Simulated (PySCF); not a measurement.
## Gas-phase basicity (−ΔG): calculation against experiment

Energies: ωB97X-D3(BJ)/def2-TZVP (PySCF, density fitting, integration grid level 2) on PBE0-D3(BJ)/def2-SVP structures. ωB97X-D3(BJ) is ωB97X-V with D3(BJ) in place of VV10. Thermal corrections: PBE0-D3(BJ)/def2-SVP frequencies, unscaled, ideal gas at 298.15 K and 1 bar, quasi-RRHO entropy.

```
                           molecule  computed / kJ/mol  measured / kJ/mol  difference
                        O=S=O (O2S)                620                643         -24
   hydrogen selenide, [SeH2] (H2Se)                693                676          16
2-methyl-2-butene, CC=C(C)C (C5H10)                811                780          32
         thiazole, c1cscn1 (C3H3NS)                884                872          12
     dimethylphosphine, CPC (C2H7P)                898                878          20
     2-propanimine, CC(C)=N (C3H7N)                925                898          27
       pyrrolidine, C1CCNC1 (C4H9N)                927                915          12
```

Measured values: NIST Chemistry WebBook, evaluated or the median of agreeing entries. Evaluated proton affinities, basicities and acidities carry uncertainties of about 8 kJ/mol, some more. Mean signed difference 13.5 kJ/mol, mean absolute 20.2 kJ/mol, over these rows.

2-methyl-2-butene, 2-propanimine, boric acid: the gap is larger than usual, and may come from another state, site, conformer or species, from the functional or basis, or from an outlying measurement.

**Question.** What do calculation and experiment give for boric acid, `OB(O)O` (BH3O3)?

**Answer.** Computed 724 kJ/mol, measured 698 kJ/mol.

Differences come from unrounded values, so a last digit can differ from that of the printed terms.

Time and hardware: 8 timed runs behind this (inputs of 3 to 15 atoms) took 18 s to 28 min of wall time each (median 3.9 min), on one thread of various Arm Neoverse processors. The hosts were shared, so the times are rough.
